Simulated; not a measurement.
Results of a calculation; reference values are marked as such.
Species: the mendelevium ion Md2+. Configuration: [Rn] 5f13.

Level of theory: Dirac Kohn-Sham, PBEsol, spin-unpolarised, spherical densities, point nucleus; open shells fill j = l - 1/2 first (a radial shooting solver on a logarithmic mesh with Libxc functionals).

Energy parts (eV):
total: -975500.16
kinetic: 1275315.88
electron-nucleus: -2592862.31
Hartree: 357394.85
exchange-correlation: -15348.58

Orbitals (lengths in bohr, moments of r in powers of bohr; <r^-3> diverges for s and p1/2):
orbital	occ.	eigenvalue (eV)	<r>	<r^2>	<r^-3>	<r^4>	small-component weight
1s1/2	2	-146211.4	0.01177	0.0001978	-	1.162e-07	1.60e-01
2s1/2	2	-28335.84	0.04854	0.002869	-	0.00001498	3.84e-02
2p1/2	2	-27384.91	0.03876	0.001933	-	8.318e-06	3.85e-02
2p3/2	4	-21217.89	0.05031	0.003089	49860	0.00001882	3.11e-02
3s1/2	2	-7365.366	0.1271	0.01868	-	0.0005332	1.33e-02
3p1/2	2	-6936.846	0.1188	0.01662	-	0.0004449	1.33e-02
3p3/2	4	-5481.149	0.1395	0.02265	12890	0.0008037	1.11e-02
3d3/2	4	-4835.806	0.1196	0.01679	2317	0.0004959	1.10e-02
3d5/2	6	-4558.920	0.1255	0.01836	1678	0.0005827	1.05e-02
4s1/2	2	-1982.257	0.2742	0.08506	-	0.01035	5.02e-03
4p1/2	2	-1784.825	0.2712	0.08393	-	0.01031	4.91e-03
4p3/2	4	-1387.775	0.3104	0.1095	3581	0.01739	4.06e-03
4d3/2	4	-1084.485	0.3038	0.1063	616.6	0.01727	3.85e-03
4d5/2	6	-1014.581	0.3149	0.1140	432.8	0.01979	3.66e-03
4f5/2	6	-614.7461	0.2971	0.1025	112.8	0.01817	3.31e-03
4f7/2	8	-595.2101	0.3024	0.1061	104.1	0.01937	3.23e-03
5s1/2	2	-467.4067	0.5558	0.3457	-	0.1669	1.76e-03
5p1/2	2	-385.7753	0.5723	0.3682	-	0.1925	1.65e-03
5p3/2	4	-281.8606	0.6548	0.4816	930.2	0.3303	1.33e-03
5d3/2	4	-164.6129	0.7143	0.5800	137.7	0.5054	1.10e-03
5d5/2	6	-149.3573	0.7425	0.6267	94.52	0.5922	1.03e-03
6s1/2	2	-76.6496	1.230	1.693	-	4.152	4.21e-04
6p1/2	2	-52.4891	1.371	2.120	-	6.759	3.34e-04
6p3/2	4	-36.7913	1.653	3.086	128.3	14.53	2.26e-04
5f5/2	6	-21.2691	1.061	1.387	13.14	4.292	5.53e-04
5f7/2	7	-19.1201	1.102	1.510	11.63	5.266	5.20e-04

The highest occupied level is 5f7/2 at -19.120 eV. Summed over all electrons, <r^2> = 52.00 bohr^2, which gives a Langevin (diamagnetic) susceptibility term of -41.2 x 10^-6 cm^3/mol. For comparison, the ionisation energy in NIST's Atomic Spectra Database is 24.3 eV (semi-empirical). In exact Kohn-Sham theory the highest level is minus the ionisation energy, but local and semilocal functionals leave it too shallow, through self-interaction and a potential that decays too fast; potentials with the right tail come closer. The density falls to 0.001 e/bohr^3 at r = 3.49 bohr.

Beside tabulated values, note that spin-unpolarised runs miss the spin-polarisation part of the exchange energy of open shells.

The calculation behind this took 0.3 s of wall time on one thread (processor not recorded).
